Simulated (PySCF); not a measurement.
## Electronic absorption of C5H9ClSSi

C₅H₉ClSSi.
Geometry (GFN2-xTB, Å), atoms numbered from 1 in this order:
```xyz
17
C5H9ClSSi angstrom
C     -2.8548   -0.4023   -0.8857
C     -1.7061   -0.5652   -0.2360
C     -0.9083    0.5309    0.2556
C      0.2856    0.4319    0.8462
C      1.0599    1.5807    1.3931
S      1.0899   -1.1571    1.0792
Si     1.9294   -1.3975   -0.8791
Cl     3.0929    0.1710   -1.3734
H     -3.2523    0.5773   -1.0953
H     -3.4368   -1.2395   -1.2299
H     -1.3304   -1.5598   -0.0364
H     -1.3341    1.5204    0.1383
H      1.2176    1.4415    2.4625
H      0.5341    2.5183    1.2280
H      2.0417    1.6354    0.9229
H      2.7170   -2.6071   -0.7520
H      0.8476   -1.4668   -1.8478
```

Method used: TDDFT CAM-B3LYP/def2-SVPD, vertical, gas phase, core orbitals frozen in the response (PySCF 2.14.0, density-fitted response routines).

```tsv
state	E (eV)	λ (nm)	f	|μ| (D)	main configurations (H = HOMO, L = LUMO)
S1	5.26	235.6	0.254	3.57	H→L (49%), H-1→L (46%)
S2	5.47	226.9	0.411	4.45	H→L (48%), H-1→L (48%)
S3	5.85	211.9	0.0089	0.63	H-1→L+1 (40%), H→L+1 (35%)
S4	6.05	205.0	0.013	0.75	H→L+1 (49%), H-1→L+1 (34%)
S5	6.30	196.8	0.018	0.88	H→L+2 (77%)
S6	6.60	187.9	0.013	0.71	H-1→L+2 (49%), H→L+3 (24%)
S7	6.69	185.4	0.032	1.12	H-1→L+2 (33%), H→L+3 (26%), H→L+2 (8%)
S8	6.96	178.3	0.027	1.01	H→L+6 (47%), H→L+3 (18%)
```

Triplets, Tamm–Dancoff:

```tsv
state	E (eV)	λ (nm)	main configurations (H = HOMO, L = LUMO)
T1	3.08	402.5	H→L (90%)
T2	4.98	249.1	H-2→L (20%), H→L+11 (13%), H-4→L (13%)
T3	5.24	236.6	H-1→L (79%)
```

The lowest singlet comes at 236 nm (508 kJ/mol) in the ultraviolet; it is strong; its leading configuration is HOMO→LUMO (49%). The most intense listed level is S2 at 5.47 eV (227 nm, f = 0.411), 0.20 eV above S1. Löwdin shares by element: HOMO carbon 74% or more (atoms not listed hold the other 26%); LUMO carbon 72% or more (atoms not listed hold the other 28%). The listed states span 1.69 eV, and the widest gap between neighbours is 0.39 eV (S2 to S3). Orbital energies (eV): HOMO-3 -10.50, HOMO-2 -10.21, HOMO-1 -8.66, HOMO -7.88, LUMO -0.08, LUMO+1 0.78, LUMO+2 1.05. Weighted by f, the mean energy of these states is 5.55 eV. Only the lowest 8 singlets were computed, as vertical energies without vibronic structure.

Time: 2.3 min of wall time; peak memory 1.1 GiB. Hardware: one thread, Arm Neoverse N1 (aarch64), no GPU, shared host.

One conformer stands for the species.
